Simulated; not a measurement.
Species: Db4.5+. Configuration: [Kr] 4d10 4f14 5s1.5 5p6 5d10 5f14 6s2 6p6 6d1 (fractional occupations, a model configuration). Method: Dirac Kohn-Sham, LDA (Slater exchange, Perdew-Wang correlation), spin-unpolarised, spherical densities, point nucleus; open shells fill j = l - 1/2 first; computed with a radial shooting solver on a logarithmic mesh with Libxc functionals. Some entries of the table are withheld. Estimate them.

orbital  occ.  eigenvalue (hartree)  <r> (bohr)  <1/r> (bohr^-1)
1s1/2       2             -5944.413     0.01101            161.8
2s1/2       2             -1172.894     0.04532            42.28
2p1/2       2                   (1)     0.03590            42.01
2p3/2       4                   (2)     0.04811            26.61
3s1/2       2             -309.5010      0.1192            15.00
3p1/2       2                   (3)      0.1111            14.85
3p3/2       4                   (4)      0.1329            10.74
3d3/2       4             -200.7151      0.1136              (5)
3d5/2       6             -188.5233      0.1198              (6)
4s1/2       2             -86.26472      0.2565            6.407
4p1/2       2                   (7)      0.2531            6.275
4p3/2       4                   (8)      0.2939            4.869
4d3/2       4             -47.86248      0.2862            4.702
4d5/2       6             -44.70615      0.2975            4.458
4f5/2       6             -28.87064      0.2781            4.233
4f7/2       8             -27.96879      0.2834            4.142
5s1/2     1.5             -22.15660      0.5140            2.939
5p1/2       2             -18.78447      0.5268            2.819
5p3/2       4             -13.74391      0.6104            2.272
5d3/2       4              -8.94326         (9)            2.060
5d5/2       6              -8.20843        (10)            1.958
6s1/2       2              -4.88014       1.098            1.250
6p1/2       2              -3.79653       1.195            1.131
6p3/2       4              -2.90076       1.428           0.9077
5f5/2       6              -2.75982      0.8664            1.515
5f7/2       8              -2.63131      0.8894            1.474
6d3/2       1              -1.69944       1.835           0.6899
6d5/2       0              -1.62186       1.915           0.6573

Answer. 
(1) 2p1/2 eigenvalue (hartree): -1134.737
(2) 2p3/2 eigenvalue (hartree): -855.9641
(3) 3p1/2 eigenvalue (hartree): -292.3760
(4) 3p3/2 eigenvalue (hartree): -225.9462
(5) 3d3/2 <1/r> (bohr^-1): 10.65
(6) 3d5/2 <1/r> (bohr^-1): 9.959
(7) 4p1/2 eigenvalue (hartree): -78.31213
(8) 4p3/2 eigenvalue (hartree): -59.87380
(9) 5d3/2 <r> (bohr): 0.6571
(10) 5d5/2 <r> (bohr): 0.6842

The run behind this took 0.29 s on one thread (processor not recorded).
